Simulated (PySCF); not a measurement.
# Structure elucidation problem

Molecular formula: C7H14O2Si. Simulated spectra:

1H NMR (500 MHz, computed): δ 5.21 (s, 2H), 2.21 (s, 3H), 1.80 (s, 3H), 1.80 (s, 3H), 1.63 (s, 3H).

13C{1H} NMR (computed): δ 177.2 (C), 155.3 (C), 129.5 (C), 29.2 (CH3), 24.9 (CH3), 23.4 (CH3), 17.9 (CH3).

Equivalent nuclei averaged, single conformer, non-relativistic Hamiltonian, isolated molecule. PBE0/pcSseg-1 with gauge-including orbitals; GFN2-xTB geometry; PySCF.

Shifts are taken against calculated references (same method and geometry level): 1H and 13C against TMS.

Which candidate is it?
A. COCC(=O)/C=C/[SiH](C)C
B. C[SiH2][C@H](OC1CC1)C(C)=O
C. CC(C)O[C@@H]1C[C@]1([SiH3])C=O
D. CC(=O)O[SiH2]C(C)=C(C)C

Results:

D. 

The formula gives 2 degrees of unsaturation (no ring in the answer). 7 carbon signals for 7 carbons: no two carbons are equivalent. Carbon types of the structure: 3 × C, 4 × CH3, leaving 2 H on heteroatoms. δC 177.2: carbonyl carbon. δC 155.3, 129.5: fully substituted alkene carbon; as expected for a trigonal carbon in a double bond. δC 24.9: methyl carbon α to a carbonyl; α to the electron-withdrawing carbonyl group. δH 2.21: hydrogen on a methyl carbon α to a carbonyl; α to C=O. δH 1.80, 1.80, 1.63: hydrogen on an allylic methyl carbon; allylic position.

The others: CC(C)O[C@@H]1C[C@]1([SiH3])C=O would give 8 signals for carbon-bound and other non-exchanging H, not 5; C[SiH2][C@H](OC1CC1)C(C)=O would give 10 signals for carbon-bound and other non-exchanging H, not 5; COCC(=O)/C=C/[SiH](C)C would give 6 carbon signals, not 7.

Shifts are as computed. Against solution values, carbons near 30 ppm lie about +3 ppm off and those near 130 ppm about +5 ppm. Of 1309 compounds with measured shifts, 239 miss one by over three times the rms of a fit or turn the order of signals round; such compounds aren't used in these exercises. No couplings were computed; multiplicities are counted from neighbouring protons, with m where these are inequivalent, close in shift, in a saturated or five-membered ring or joined by F or P, and br s for small geminal =CH2 splittings.

Timing: 4 timed runs behind this (PBE0/pcSseg-1 NMR shielding; inputs of 24 atoms) took 66 s to 3.3 min of wall time each, on one thread of various Arm Neoverse and Intel Xeon processors. The hosts were shared with other jobs.
